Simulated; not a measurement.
The numbers below are computed, except where a source is named.
Lr V, 99 electrons, occupied as [Rn] 5f13. Code: a radial shooting solver on a logarithmic mesh with Libxc functionals. Model: Dirac Kohn-Sham, OLYP, spin-unpolarised, spherical densities, finite nucleus; open shells fill j = l - 1/2 first; Fermi nuclear charge, rms radius 5.95 fm (estimated from 0.836 A^(1/3) + 0.57 fm).

Spin-orbit splittings of the eigenvalues, e(l+1/2) - e(l-1/2), with zeta = 2 splitting/(2l+1) and mean radii in bohr:

shell  occ.  splitting (eV)  zeta (eV)  <r> j=l-1/2  <r> j=l+1/2
2p        6            6828       4552      0.03733      0.04918
3p        6            1619       1080       0.1149       0.1360
3d       10           303.8      121.5       0.1165       0.1225
4p        6           445.8      297.2       0.2619       0.3017
4d       10           77.77      31.11       0.2945       0.3057
4f       14           22.01      6.288       0.2870       0.2923
5p        6           118.8      79.21       0.5493       0.6320
5d       10           17.46      6.983       0.6848       0.7123
5f       13           2.818     0.8051       0.9375       0.9638
6p        6           20.21      13.47        1.266        1.504

Time and hardware: the calculation behind this took 0.18 s of wall time on one thread (processor not recorded).
